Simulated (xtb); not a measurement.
xtb input (GFN2-xTB):

```bash
xtb mol.xyz --gfn 2 --sp --chrg 0 --uhf 1
```
mol.xyz:
```
19

C     -3.44932418    -0.70222003    -0.90414865
C     -2.38866591    -0.79526035     0.18890849
C     -1.00588076    -0.36024641    -0.28739240
C      0.06210629    -0.45422168     0.81936862
C      1.42200459    -0.03599763     0.38618892
C      2.31252661    -0.89754328    -0.43201311
Cl     1.68924506     1.67867043     0.24935479
H     -3.19289432    -1.33711172    -1.75564382
H     -3.54359080     0.32182922    -1.27289942
H     -4.42853509    -1.01603323    -0.53803264
H     -2.33568055    -1.82313626     0.56264525
H     -2.68487433    -0.17614504     1.04180170
H     -1.04782353     0.67050687    -0.65020498
H     -0.70044972    -0.97809724    -1.13774689
H      0.12022863    -1.49087879     1.16791948
H     -0.25649829     0.15287034     1.67102763
H      2.08035916    -0.83067942    -1.50459565
H      3.36013145    -0.61580104    -0.31406090
H      2.19586142    -1.94178448    -0.13471250
```

Output:

```
           -------------------------------------------------
          |                Calculation Setup                |
           -------------------------------------------------

           -------------------------------------------------
          |                 G F N 2 - x T B                 |
           -------------------------------------------------

        Reference                      10.1021/acs.jctc.8b01176
      * Hamiltonian:
        H0-scaling (s, p, d)           1.850000    2.230000    2.230000
        zeta-weighting                 0.500000
      * Dispersion:
        s8                             2.700000
        a1                             0.520000
        a2                             5.000000
        s9                             5.000000
      * Repulsion:
        kExp                           1.500000    1.000000
        rExp                           1.000000
      * Coulomb:
        alpha                          2.000000
        third order                    shell-resolved
        anisotropic                    true
        a3                             3.000000
        a5                             4.000000
        cn-shift                       1.200000
        cn-exp                         4.000000
        max-rad                        5.000000

          ...................................................
          :                      SETUP                      :
          :.................................................:
          :  # basis functions                  46          :
          :  # atomic orbitals                  45          :
          :  # shells                           27          :
          :  # electrons                        43          :
          :  max. iterations                   250          :
          :  Hamiltonian                  GFN2-xTB          :
          :  restarted?                      false          :
          :  GBSA solvation                  false          :
          :  PC potential                    false          :
          :  electronic temp.          300.0000000     K    :
          :  accuracy                    1.0000000          :
          :  -> integral cutoff          0.2500000E+02      :
          :  -> integral neglect         0.1000000E-07      :
          :  -> SCF convergence          0.1000000E-05 Eh   :
          :  -> wf. convergence          0.1000000E-03 e    :
          :  Broyden damping             0.4000000          :
          :  net charge                          0          :
          :  unpaired electrons                  1          :
          ...................................................

 iter      E             dE          RMSdq      gap      omega  full diag
   1    -23.6892924 -0.236893E+02  0.275E+00    4.37       0.0  T
   2    -23.7376444 -0.483520E-01  0.145E+00    4.99       1.0  T
   3    -23.7388563 -0.121187E-02  0.769E-01    4.78       1.0  T
   4    -23.7391477 -0.291470E-03  0.196E-01    4.86       1.0  T
   5    -23.7395186 -0.370856E-03  0.676E-02    4.80       1.0  T
   6    -23.7395251 -0.645578E-05  0.173E-02    4.82       1.3  T
   7    -23.7395256 -0.540849E-06  0.732E-03    4.82       3.1  T
   8    -23.7395258 -0.155305E-06  0.312E-03    4.82       7.4  T
   9    -23.7395258 -0.407561E-07  0.236E-03    4.82       9.7  T
  10    -23.7395259 -0.544518E-07  0.833E-04    4.82      27.5  T
  11    -23.7395259 -0.447445E-08  0.294E-04    4.82      78.1  T

   *** convergence criteria satisfied after 11 iterations ***

         #    Occupation            Energy/Eh            Energy/eV
      -------------------------------------------------------------
         1        2.0000           -1.0476438             -28.5078
       ...           ...                  ...                  ...
        16        2.0000           -0.4496701             -12.2361
        17        2.0000           -0.4421522             -12.0316
        18        2.0000           -0.4373960             -11.9022
        19        2.0000           -0.4307803             -11.7221
        20        2.0000           -0.4243881             -11.5482
        21        2.0000           -0.4102245             -11.1628
        22        1.0000           -0.3038748              -8.2689 (HOMO)
        23                         -0.1266950              -3.4475 (LUMO)
        24                          0.0201658               0.5487
        25                          0.0271729               0.7394
        26                          0.0273510               0.7443
        27                          0.0315326               0.8580
       ...                                ...                  ...
        45                          0.3196011               8.6968
      -------------------------------------------------------------
                  HL-Gap            0.1771798 Eh            4.8213 eV
             Fermi-level           -0.2861673 Eh           -7.7870 eV

 SCC (total)                   0 d,  0 h,  0 min,  0.010 sec
 SCC setup                      ...        0 min,  0.000 sec (  1.064%)
 Dispersion                     ...        0 min,  0.000 sec (  0.952%)
 classical contributions        ...        0 min,  0.000 sec (  0.271%)
 integral evaluation            ...        0 min,  0.001 sec ( 14.446%)
 iterations                     ...        0 min,  0.005 sec ( 48.581%)
 molecular gradient             ...        0 min,  0.003 sec ( 33.057%)
 printout                       ...        0 min,  0.000 sec (  1.480%)

         :::::::::::::::::::::::::::::::::::::::::::::::::::::
         ::                     SUMMARY                     ::
         :::::::::::::::::::::::::::::::::::::::::::::::::::::
         :: total energy             -23.461549537787 Eh    ::
         :: gradient norm              0.018208280431 Eh/a0 ::
         :: HOMO-LUMO gap              4.821308742925 eV    ::
         ::.................................................::
         :: SCC energy               -23.739500288515 Eh    ::
         :: -> isotropic ES            0.006443488825 Eh    ::
         :: -> anisotropic ES          0.003673787879 Eh    ::
         :: -> anisotropic XC          0.011313752371 Eh    ::
         :: -> dispersion             -0.011938415294 Eh    ::
         :: repulsion energy           0.277950750727 Eh    ::
         :: add. restraining           0.000000000000 Eh    ::
         :: total charge               0.000000000000 e     ::
         :::::::::::::::::::::::::::::::::::::::::::::::::::::

           -------------------------------------------------
          |                Property Printout                |
           -------------------------------------------------

    * Orbital Energies and Occupations

         #    Occupation            Energy/Eh            Energy/eV
      -------------------------------------------------------------
         1        2.0000           -1.0476438             -28.5078
       ...           ...                  ...                  ...
        10        2.0000           -0.5069705             -13.7954
        11        2.0000           -0.4999257             -13.6037
        12        2.0000           -0.4881996             -13.2846
        13        2.0000           -0.4773990             -12.9907
        14        2.0000           -0.4695900             -12.7782
        15        2.0000           -0.4595175             -12.5041
        16        2.0000           -0.4496701             -12.2361
        17        2.0000           -0.4421522             -12.0316
        18        2.0000           -0.4373960             -11.9022
        19        2.0000           -0.4307803             -11.7221
        20        2.0000           -0.4243881             -11.5482
        21        2.0000           -0.4102245             -11.1628
        22        1.0000           -0.3038748              -8.2689 (HOMO)
        23                         -0.1266950              -3.4475 (LUMO)
        24                          0.0201658               0.5487
        25                          0.0271729               0.7394
        26                          0.0273510               0.7443
        27                          0.0315326               0.8580
        28                          0.0662624               1.8031
        29                          0.1004210               2.7326
        30                          0.1157825               3.1506
        31                          0.1194587               3.2506
        32                          0.1409519               3.8355
        33                          0.1491755               4.0593
       ...                                ...                  ...
        45                          0.3196011               8.6968
      -------------------------------------------------------------
                  HL-Gap            0.1771798 Eh            4.8213 eV
             Fermi-level           -0.2861673 Eh           -7.7870 eV

     #   Z          covCN         q      C6AA      α(0)
     1   6 C        3.750    -0.101    22.488     6.763
     2   6 C        3.799    -0.052    21.505     6.603
     3   6 C        3.801    -0.054    21.551     6.609
     4   6 C        3.825    -0.061    21.650     6.621
     5   6 C        2.848     0.034    27.231     8.552
     6   6 C        3.776    -0.107    22.564     6.768
     7  17 Cl       0.939    -0.170   104.487    15.638
     8   1 H        0.924     0.033     2.539     2.492
     9   1 H        0.924     0.035     2.519     2.482
    10   1 H        0.924     0.035     2.516     2.481
    11   1 H        0.924     0.030     2.587     2.515
    12   1 H        0.924     0.032     2.559     2.501
    13   1 H        0.924     0.040     2.450     2.448
    14   1 H        0.924     0.034     2.529     2.487
    15   1 H        0.924     0.046     2.368     2.407
    16   1 H        0.924     0.053     2.285     2.364
    17   1 H        0.923     0.059     2.213     2.326
    18   1 H        0.924     0.060     2.195     2.317
    19   1 H        0.924     0.053     2.281     2.362

 Mol. C6AA /au·bohr⁶  :       3300.295566
 Mol. C8AA /au·bohr⁸  :      80989.979856
 Mol. α(0) /au        :         86.736642

Wiberg/Mayer (AO) data.
largest (>0.10) Wiberg bond orders for each atom

 ---------------------------------------------------------------------------
     #   Z sym  total        # sym  WBO       # sym  WBO       # sym  WBO
 ---------------------------------------------------------------------------
     1   6 C    3.996 --     2 C    1.017     8 H    0.988     9 H    0.988
                            10 H    0.986
     2   6 C    3.997 --     1 C    1.017     3 C    1.007    11 H    0.978
                            12 H    0.978
     3   6 C    3.992 --     2 C    1.007    14 H    0.978    13 H    0.977
                             4 C    0.960
     4   6 C    3.995 --     5 C    1.057    16 H    0.965    15 H    0.964
                             3 C    0.960
     5   6 C    3.340 --     7 Cl   1.092     6 C    1.068     4 C    1.057
     6   6 C    3.995 --     5 C    1.068    19 H    0.976    18 H    0.971
                            17 H    0.943
     7  17 Cl   1.184 --     5 C    1.092
     8   1 H    0.999 --     1 C    0.988
     9   1 H    0.999 --     1 C    0.988
    10   1 H    0.998 --     1 C    0.986
    11   1 H    0.999 --     2 C    0.978
    12   1 H    0.999 --     2 C    0.978
    13   1 H    0.998 --     3 C    0.977
    14   1 H    0.999 --     3 C    0.978
    15   1 H    0.998 --     4 C    0.964
    16   1 H    0.997 --     4 C    0.965
    17   1 H    0.994 --     6 C    0.943
    18   1 H    0.996 --     6 C    0.971
    19   1 H    0.997 --     6 C    0.976
 ---------------------------------------------------------------------------

Topologies differ in total number of bonds
Note: The following floating-point exceptions are signalling: IEEE_UNDERFLOW_FLAG IEEE_DENORMAL
normal termination of xtb
Writing topology from bond orders to xtbtopo.mol

molecular dipole:
                 x           y           z       tot (Debye)
 q only:       -0.258      -0.790      -0.085
   full:       -0.254      -0.656      -0.181       1.847
molecular quadrupole (traceless):
                xx          xy          yy          xz          yz          zz
 q only:        1.316      -3.691      -2.050      -0.977      -0.283       0.734
  q+dip:        0.397      -3.240      -0.838      -2.092       0.105       0.441
   full:        0.444      -3.049      -0.785      -1.634      -0.095       0.341

           -------------------------------------------------
          | TOTAL ENERGY              -23.461549537787 Eh   |
          | GRADIENT NORM               0.018208280431 Eh/α |
          | HOMO-LUMO GAP               4.821308742925 eV   |
           -------------------------------------------------

------------------------------------------------------------------------
------------------------------------------------------------------------
 total:
 SCF:
```
